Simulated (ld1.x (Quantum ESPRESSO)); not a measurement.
Values are calculated unless marked as measured or tabulated.
# Hardness and transferability of assorted potentials

Generated with ld1.x 7.5 (TM, RRKJ, ultrasoft, PAW), atompaw 4.2 or ONCVPSP 4.0.1. The cutoff is in Ry: for ld1.x and atompaw files where the sum of valence levels is converged to 10 mRy in a Bessel basis, for ONCV files where the hardest occupied wave has 1 mHa per electron of residual kinetic energy. The error is the largest all-electron minus pseudo excitation energy over each file’s own test configurations (ionisations up to +4, promotions, holes and added fractions of an electron), all of which were solved. The labels leave out finer settings (local radius, basis sizes, second energies), which also bear on the numbers. Spin-polarised tests are not counted. The rows are a selection from randomly drawn settings: files with unsolved tests, undetermined cutoffs or missed reference levels are left out.

A true bound ghost makes a file unfit for plane-wave use even where its test errors are small: the radial tests pick states by their node count and pass the ghost by.

| element | potential | cutoff (Ry) | largest error (meV) | bound ghosts |
| --- | --- | --- | --- | --- |
| B | TM semilocal, LDA (PZ), non-relativistic, rc 1.65/3.95 (sp), local p, core correction no, reference 2s1.75 2p1.25 | 18 | +771 | none |
| Sb | TM semilocal, PBE, scalar-relativistic, rc 1.45/1.85 (sp), local s, core correction yes, reference 5s1.5 5p3.5 | 40 | -373 | none |
| Te | TM semilocal, PBE, scalar-relativistic, rc 1.90/1.90 (sp), local p, core correction no, reference 5s2 5p3.5 | 30 | -37 | none |
| Cs | TM, Wu–Cohen, scalar-relativistic, rc 4.15/3.90/4.20 (spd), local s, core correction yes, reference 5d0 6s1 6p0 | 6 | -10 | p |
| Hg | TM, LDA (PZ), scalar-relativistic, rc 1.70/2.75/2.00/2.45 (spdf), local d, core correction yes, reference 5d10 6s2 6p0 | 50 | -281 | s, p |
| Po | TM semilocal, LDA (PZ), scalar-relativistic, rc 1.95/2.20/1.70 (spd), local p, core correction no, reference 6s2 6p4 | 30 | +223 | none |
| Np | TM semilocal, PBE, non-relativistic, rc 3.25/4.05/3.65/1.55 (spdf), local d, core correction no, reference 5f4 6d1 7s1 7p1 | 110 | -671 | none |

**Question.** Fill in the row for Tc: TM, PW91, fully relativistic, rc 2.85/4.20/2.05/4.30 (spdf), local s, core correction yes, reference 4d6 5s1 5p0.

**Answer.** cutoff 40 Ry, largest error -654 meV, bound ghosts: none.

**Question.** Fill in the row for Hg: PAW, PBE, scalar-relativistic, rc 2.20/2.55/1.85 (spd), local smoothed, core correction yes, reference 5d10 6s0 6p0.

**Answer.** cutoff 35 Ry, largest error -370 meV, bound ghosts: s.

Run times: 9 timed runs behind this needed 0.76 to 3.3 s of wall time each (median 1.9 s), on one thread (processor not recorded).
